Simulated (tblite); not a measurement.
Species: C₇H₁₁O (doublet state).
Z-matrix (Å and degrees, GFN2-xTB geometry), rows numbered from 1:
```
C 
C   1  1.4158
O   2  1.2281  1  123.00
C   2  1.5320  1  114.66  3   179.40
C   4  1.5441  2  108.02  1    73.04
C   5  1.5255  4  104.12  2   100.65
C   6  1.5250  5  102.79  4    38.48
C   7  1.5301  6  103.17  5   -42.44
H   1  1.0749  2  121.43  3  -177.84
H   1  1.0763  2  119.42  3    -7.63
H   4  1.0919  2  108.18  1   -46.73
H   5  1.0913  4  109.72  2  -141.54
H   5  1.0911  4  112.26  2   -21.29
H   6  1.0908  5  109.86  4   -78.19
H   6  1.0894  5  112.36  4   160.55
H   7  1.0920  6  109.76  5    75.20
H   7  1.0887  6  112.77  5  -163.79
H   8  1.0916  4  108.42  2    -6.00
H   8  1.0890  4  112.05  2   113.35
```

Method: GFN2-xTB as coded in tblite; computed harmonic values from a numerical Hessian at the method's own geometry, unscaled. This tight-binding method is rough: wavenumbers can miss measured ones by several per cent, in bad cases by 10 to 20. One conformer, not necessarily the lowest. Open shells enter through the occupations alone, without spin polarisation, and single modes of such species can be off by tens of per cent.

Harmonic wavenumbers (cm⁻¹): 38.9, 57.2, 190.8, 269.9, 284.4, 297.3, 418.4, 534.7, 555.5, 567.8, 638.4, 731.0, 782.1, 852.6, 878.7, 946.8, 970.9, 980.1, 992.7, 999.8, 1061.3, 1093.4, 1114.8, 1135.3, 1163.0, 1170.6, 1198.7, 1223.1, 1237.7, 1281.9, 1293.4, 1315.2, 1320.7, 1328.2, 1385.1, 1477.2, 1480.3, 1485.0, 1501.2, 1584.5, 2954.8, 2970.0, 2970.6, 2985.9, 2988.5, 2997.5, 3005.9, 3010.6, 3015.9, 3106.5, 3157.5.

A = 3820, B = 1571, C = 1363 MHz; mass 111.081 u (most abundant isotopes); point group C1, symmetry number 1; spin multiplicity 2.

Question: What is the zero-point energy?

Answer: ½Σν̃ = 35501 cm⁻¹ = 101.50 kcal/mol.

Question: What is S at 350 K and 1 bar for an ideal gas of classical rigid rotors and harmonic oscillators?

Answer: Translation 40.85, rotation 28.54, vibration 25.90, spin (R ln 2) 1.38: S = 96.7 cal/(mol K).

Question: And Cp and H(350 K) − H(0)?

Answer: Cp = 38.12 cal/(mol K), of which vibrations give 30.17 (their classical limit is 51 R = 101.3); H(350 K) − H(0) = 7.56 kcal/mol without the zero-point energy, 4.78 from vibrations.

Question: How do the functions run with temperature in this model?

Answer: 
```json
{"T (K)": "100", "S (cal/(mol K))": "67.5", "Cp (cal/(mol K))": "14.9", "H − H(0) (kcal/mol)": "1.16", "G − H(0) (kcal/mol)": "-5.59", "ln q(vib)": "1.55"}
{"T (K)": "200", "S (cal/(mol K))": "80.2", "Cp (cal/(mol K))": "22.8", "H − H(0) (kcal/mol)": "3.03", "G − H(0) (kcal/mol)": "-13.01", "ln q(vib)": "3.35"}
{"T (K)": "300", "S (cal/(mol K))": "91.2", "Cp (cal/(mol K))": "32.8", "H − H(0) (kcal/mol)": "5.79", "G − H(0) (kcal/mol)": "-21.58", "ln q(vib)": "5.20"}
{"T (K)": "500", "S (cal/(mol K))": "112.8", "Cp (cal/(mol K))": "52.6", "H − H(0) (kcal/mol)": "14.41", "G − H(0) (kcal/mol)": "-41.99", "ln q(vib)": "9.22"}
{"T (K)": "800", "S (cal/(mol K))": "142.1", "Cp (cal/(mol K))": "72.0", "H − H(0) (kcal/mol)": "33.36", "G − H(0) (kcal/mol)": "-80.35", "ln q(vib)": "15.62"}
{"T (K)": "1000", "S (cal/(mol K))": "159.1", "Cp (cal/(mol K))": "80.3", "H − H(0) (kcal/mol)": "48.63", "G − H(0) (kcal/mol)": "-110.51", "ln q(vib)": "19.80"}
```

q(vib) and H(0) count from the zero-point level.

Question: Which modes carry the vibrational entropy at 350 K?

Answer: 38.9 cm⁻¹: 5.63; 57.2 cm⁻¹: 4.87; 190.8 cm⁻¹: 2.52; 269.9 cm⁻¹: 1.88; 284.4 cm⁻¹: 1.79; 297.3 cm⁻¹: 1.71 cal/(mol K); the other 45 give 7.51 together.

Question: What must be added to the electronic energy to get the Gibbs energy at 350 K and 1 bar?

Answer: ZPE + [H(350 K) − H(0)] − T·S = 101.50 + 7.56 − 33.84 = 75.22 kcal/mol.

Hindered rotation and anharmonicity are outside this model. Other conformers, if any are populated, would add a mixing term that is left out. The structure is chiral; the term R ln 2 for an equal mix with its mirror image is left out.

Run time: the GFN2-xTB harmonic vibrations run behind this (19 atoms in its input) needed 0.97 s (wall time) on one thread of Arm Neoverse N1. The host was shared with other jobs.
